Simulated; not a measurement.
Reactions of `COBCN`.

Isolated molecules relaxed with PBE0-D4/def2-TZVP; ΔE leaves out vibrations. CCSD(T)/CBS is the MP2 limit (def2-TZVPP, def2-QZVPP) plus CCSD(T) − MP2 in def2-TZVPP, frozen cores. This one scheme is used for every species, atoms too. DFT in def2-TZVPP. B3LYP here is the variant with VWN-RPA as its local correlation; programs differ in this. No spin–orbit coupling; open shells (•) take unrestricted orbitals. Spin–orbit coupling would lower the free atoms: a little for B, C, O. For Ge outer-core shells are correlated without core-valence functions, so the limit isn't a true one: a few kJ/mol of doubt a bond, and 10 to 20 or more in all where bonds break to atoms. Scalar relativity is left out up to krypton. Each species was taken in one conformer, which may not be the lowest.

```csv
reaction,B3LYP-D4 (kcal/mol),CCSD(T)/CBS(def2) (kcal/mol)
`COBCN` + H₂ → `CBOC` + NH₃,-27.1,-27.6
`COBCN` + `C[O][Al]([OH])[F]` → `NCBO` + `C[O][Al]([F])[O]C`,-0.7,0.0
`COBCN` + `[SiH3]Cl` → `NCBCl` + `CO[SiH3]`,11.9,12.1
`COBCN` + CH₄ → `CBOC` + CH₃NH₂,-0.7,-0.8
`COBCN` + `CO[SiH2]C` → `CBOC` + `CO[SiH2]CN`,-0.3,0.2
`COBCN` + `C[SiH2][O][GeH3]` → `C[SiH2][O][GeH2][CH3]` + `NCBO`,-23.6,-25.9
`COBCN` → `BNCOC`,9.9,10.9
`COBCN` → `CB(O)CN`,-22.3,-23.8
`COBCN` → B• + 2 C• + 8 H• + N• + O•,1191.7,1185.1
`COBCN` + CH₃NH₂ → `CNBCN` + CH₃OH,1.0,0.8
```

Largest T1 diagnostic: 0.014, for B•.

Wall times of runs on species here (2 to 15 atoms): PBE0-D4/def2-TZVPP single point (20 runs), 0.05 to 6 s each on 2 to 4 threads, plus one NVIDIA H100 GPU for one of the runs; PBE0-D4/def2-TZVP vibrational analysis (13 runs), 0.15 s to 4 min each on 2 to 4 threads. They ran on various AMD EPYC and Arm Neoverse processors (where recorded). Some hosts and some GPUs were shared with other jobs. The program was a development build.
